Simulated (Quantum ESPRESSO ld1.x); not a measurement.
The numbers below are computed, except where a source is named.
Np LXXVIII, 16 electrons, occupied as [Ne] 3s2 3p4. Code: ld1.x of Quantum ESPRESSO 7.5. Model: Dirac Kohn-Sham, LDA (Slater exchange, Perdew-Zunger correlation), spin-unpolarised, spherical densities, point nucleus; open shells are shared between the two j in proportion to 2j + 1.

Spin-orbit splittings of the eigenvalues, e(l+1/2) - e(l-1/2), with zeta = 2 splitting/(2l+1) and mean radii in bohr:

shell	occ.	splitting (eV)	zeta (eV)	<r> j=l-1/2	<r> j=l+1/2
2p	6	4117	2745	0.04451	0.05459
3p	4	1112	741.1	0.1265	0.1418

Timing: the calculation behind this needed 0.68 s of wall time on one thread (processor not recorded).
